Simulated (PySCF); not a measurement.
A GIAO shielding run with PySCF 2.14.0 with density-fitted response routines (density fitting, non-relativistic, gas phase) on SMILES [H]/N=C/C(C#N)(C=C)C=C, C$_{7}$H$_{8}$N$_{2}$:

```
{"job": {"kind": "nmr", "xc": "PBE0", "basis": "pcSseg-1"}, "charge": 0, "multiplicity": 1}
C     -1.342605    -1.840112     0.471001
C     -0.476730    -1.133723    -0.229764
C      0.164240     0.161180     0.230936
C     -0.556502     0.739743     1.348633
N     -1.114888     1.217854     2.223629
C      0.181204     1.193676    -0.876257
C     -0.874503     1.454107    -1.622773
C      1.551239    -0.195754     0.727689
N      2.570587     0.239682     0.149565
H     -1.687591    -1.527091     1.443162
H     -1.751438    -2.760540     0.090193
H     -0.137474    -1.454013    -1.205081
H      1.123280     1.704261    -1.003474
H     -1.813202     0.940132    -1.487208
H     -0.844520     2.196921    -2.400876
H      1.538129    -0.865737     1.598534
H      3.463777    -0.058556     0.532182
```

Hardware: 1 thread of an x86-64 server CPU, shared host. The job also computes population analyses, field gradients.

Question: How large is the calculation?

Answer: 64 electrons, 193 basis functions and 985 auxiliary functions.

Question: How long does it take?

Answer: 18 s of wall time, with 14 SCF cycles and 5 response iterations. Times on a shared host scatter by some tens of per cent.
